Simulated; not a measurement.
Gas-phase electronic energies from the program, PBE0-D4/def2-TZVP geometries. CCSD(T)/CBS is the MP2 limit (def2-TZVPP, def2-QZVPP) plus CCSD(T) − MP2 in def2-TZVPP, frozen cores. For Ge outer-core shells are correlated without core-valence functions, which leaves a few kJ/mol of doubt a bond. Scalar relativity is left out up to krypton. One conformer a species, not always the lowest.

`C[O][GeH2][AlH2]` + `[CH3][AlH][OH]` → `[CH3][Al]([OH])[AlH2]` + `C[O][GeH3]`  (formal exchange of groups at the Al–Ge bond)

| species | CCSD(T)/CBS(def2) energy (Eh) |
| --- | --- |
| `C[O][GeH2][AlH2]` | -2435.54383 |
| `[CH3][AlH][OH]` | -358.31021 |
| `[CH3][Al]([OH])[AlH2]` | -600.90874 |
| `C[O][GeH3]` | -2192.93708 |

Question: Work out ΔE.

Answer: ΔE = (-600.90874) + (-2192.93708) − (-2435.54383) − (-358.31021) = 0.00822 Eh = +21.6 kJ/mol.

Largest T1 diagnostic among the species: 0.012.

Wall times of runs on species here: PBE0-D4/def2-TZVP vibrational analysis (3 runs), 64 s to 2.6 min each. They ran on 2 threads of Arm Neoverse V1 (where recorded). Some shared hosts; development build.
